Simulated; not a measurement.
Reactions of B₂F₃H (`FBB(F)F`).

Computed with an electronic-structure code on PBE0-D4/def2-TZVP structures; ΔE is electronic, products minus reactants. CCSD(T)/CBS adds triple-zeta CCSD(T) − MP2 to the extrapolated MP2 energy (def2 sets, frozen cores). This one scheme is used for every species. DFT in def2-TZVPP. B3LYP here is the variant with VWN-RPA as its local correlation; programs differ in this. For Ge, Se outer-core shells are correlated without core-valence functions, which leaves a few kJ/mol of doubt a bond. Scalar relativity is left out up to krypton. Each species was taken in one conformer, which may not be the lowest.

```tsv
reaction	ωB97M-V (eV)	B3LYP-D4 (eV)	r2SCAN-D4 (eV)	CCSD(T)/CBS(def2) (eV)
`FBB(F)F` + H₂Se → `FB[SeH]` + `FBF`	-1.12	-1.11	-1.19	-1.15
`FBB(F)F` + HCl → `FB(F)Cl` + `BF`	-1.14	-1.10	-1.17	-1.10
`FBB(F)F` + `N=CO` → `O/C=N/BF` + `FBF`	-1.37	-1.40	-1.42	-1.31
`FBB(F)F` + `N[SiH3]` → `FB(F)N[SiH3]` + `BF`	-1.54	-1.52	-1.54	-1.52
`FBB(F)F` + `CC(=O)O` → `CC(=O)OB(F)F` + `BF`	-1.26	-1.24	-1.25	-1.24
`FBB(F)F` + `C=C[CH2][GeH3]` → `C=CB(F)F` + `FB[CH2][GeH3]`	-1.24	-1.17	-1.26	-1.19
`FBB(F)F` + `C[SiH3]` → `FBC[SiH3]` + `FBF`	-0.64	-0.59	-0.64	-0.62
`FBB(F)F` + `N=C=O` → `O=C=NB(F)F` + `BF`	-1.35	-1.35	-1.36	-1.31
`FBB(F)F` + `C=O` → `O=CB(F)F` + `BF`	-0.19	-0.16	-0.17	-0.17
`FBB(F)F` + `BCCl` → `BCBF` + `FB(F)Cl`	-2.16	-2.06	-2.23	-2.10
```

Largest T1 diagnostic: 0.018, for `N=C=O`.

Wall times of runs on species here (2 to 12 atoms): PBE0-D4/def2-TZVPP single point (24 runs), 0.2 to 3.7 s each; r2SCAN-D4/def2-TZVPP single point (24 runs), 0.6 to 7 s each; PBE0-D4/def2-TZVP relaxation (24 runs), 0.65 to 59 s each; PBE0-D4/def2-TZVP vibrational analysis (24 runs), 1.5 s to 2.5 min each. They ran on 2 to 4 threads of various AMD EPYC, Arm Neoverse and Intel Xeon processors (where recorded). Some hosts were shared, and the program was a development build.
